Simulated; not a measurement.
Ra4+, 84 electrons, occupied as [Xe] 4f14 5d9 6s2 6p5 (not the ground configuration).

Calculated with a radial shooting solver on a logarithmic mesh with Libxc functionals: scalar-relativistic Kohn-Sham, exchange-only PBE, spin-polarised, spherical densities, finite nucleus; open shells are filled with parallel spins first (spin-orbit coupling, left out, can overturn this in heavy ions); Fermi nuclear charge, rms radius 5.7211 fm.

Energy parts (eV):
part                   energy
total              -678981.79
kinetic             784287.41
electron-nucleus  -1703538.90
Hartree             251948.64
exchange            -11678.94

Orbitals (lengths in bohr, moments of r in powers of bohr; <r^-3> diverges for s and p1/2; r(max) is where P^2 peaks; r(90%) holds 90 % of the orbital's charge):
orbital	occ.	eigenvalue (eV)	<r^4>	<r^-3>	r(max)	r(90%)
1s up	1	-104166.8	2.475e-07	-	0.008785	0.0269
1s down	1	-104166.8	2.475e-07	-	0.008785	0.0269
2s up	1	-19182.97	0.00003462	-	0.05166	0.0954
2s down	1	-19182.78	0.00003462	-	0.05166	0.0954
2p up	3	-16179.68	0.00003024	39410	0.04364	0.0922
2p down	3	-16179.50	0.00003024	39410	0.04364	0.0922
3s up	1	-4792.013	0.001227	-	0.1459	0.232
3s down	1	-4791.915	0.001227	-	0.1459	0.232
3p up	3	-3947.823	0.001420	9394	0.1476	0.241
3p down	3	-3947.715	0.001420	9394	0.1476	0.241
3d up	5	-3162.744	0.001092	1085	0.1204	0.226
3d down	5	-3162.586	0.001092	1085	0.1204	0.226
4s up	1	-1208.744	0.02551	-	0.3259	0.492
4s down	1	-1208.537	0.02551	-	0.3259	0.492
4p up	3	-932.3371	0.03483	2408	0.3463	0.533
4p down	3	-932.1389	0.03482	2408	0.3463	0.533
4d up	5	-636.4876	0.04476	250.7	0.3502	0.569
4d down	5	-636.2570	0.04471	250.7	0.3502	0.569
4f up	7	-316.6923	0.05731	54.39	0.3078	0.605
4f down	7	-316.4301	0.05712	54.42	0.3078	0.604
5s up	1	-285.5858	0.4979	-	0.6880	1.03
5s down	1	-284.5837	0.4966	-	0.6876	1.03
5p up	3	-202.5058	0.8201	533.9	0.7634	1.17
5p down	3	-201.3773	0.8182	535.2	0.7630	1.17
5d up	5	-110.9790	1.805	43.91	0.8752	1.43
5d down	4	-109.7598	1.801	44.00	0.8747	1.43
6s up	1	-71.9471	11.34	-	1.481	2.25
6s down	1	-70.7084	11.45	-	1.480	2.26
6p up	3	-51.1173	23.29	95.66	1.741	2.70
6p down	2	-49.9655	23.94	94.62	1.744	2.73
5f up	0	-31.9518	17.84	3.763	1.249	2.55
5f down	0	-30.7566	19.00	3.714	1.249	2.59
6d up	0	-29.7475	81.41	5.972	2.310	3.72
6d down	0	-28.9683	86.54	5.698	2.339	3.78
7s up	0	-27.8696	196.7	-	3.175	4.59
7s down	0	-27.4532	203.2	-	3.198	4.62
7p up	0	-21.8090	375.6	25.33	3.754	5.39
7p down	0	-21.4894	389.7	25.00	3.783	5.44

The highest occupied level is 6p down at -49.966 eV. The electron density at the nucleus is 4.848e+06 e/bohr^3 (large components only). Spin moment in Bohr magnetons: 2.

The calculation behind this took 0.31 s (wall time) on one thread (processor not recorded).
